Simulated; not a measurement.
The numbers below are computed, except where a source is named.
Polarisability of neutral potassium, [Ar] 4s1, at imaginary frequency. Level of theory: scalar-relativistic Kohn-Sham, LDA (Slater exchange, Perdew-Wang correlation), spin-polarised, spherical densities, finite nucleus; open shells are filled with parallel spins first; Fermi nuclear charge, rms radius 3.4349 fm (a radial shooting solver on a logarithmic mesh with Libxc functionals). Response by self-consistent Sternheimer equations with the Hartree and adiabatic LDA kernel, the relativistic mass of each level held fixed and spin-orbit coupling left out.

| w (hartree) | alpha1(iw) (bohr^3) | alpha2(iw) (bohr^5) |
|---|---|---|
| 0.00266 | 254.9 | 5674 |
| 0.0143 | 243.2 | 5541 |
| 0.0360 | 193.8 | 4902 |
| 0.0697 | 118.1 | 3582 |
| 0.118 | 61.25 | 2152 |
| 0.186 | 31.54 | 1155 |
| 0.280 | 17.51 | 595.9 |
| 0.413 | 10.65 | 304.4 |
| 0.605 | 6.880 | 155.0 |
| 0.892 | 4.420 | 78.07 |
| 1.35 | 2.618 | 37.97 |
| 2.12 | 1.341 | 16.99 |
| 3.59 | 0.5658 | 6.451 |
| 6.94 | 0.1865 | 1.828 |
| 17.5 | 0.04012 | 0.2963 |

Static values: alpha1 = 255.3 bohr^3 (37.84 angstrom^3; uncoupled 296.2), alpha2 = 5679 bohr^5, alpha3 = 179500 bohr^7. C6 = 3229, C8 = 419000, triple-dipole C9 = 604100 atomic units. One-pole (London) frequency 4 C6 / (3 alpha1^2) = 0.066 hartree, against 0.097 for minus the highest occupied eigenvalue. Recommended static value: 289.7 bohr^3 (Schwerdtfeger and Nagle, 2023 table).

The calculation behind this took 4.5 s on one thread (processor not recorded).
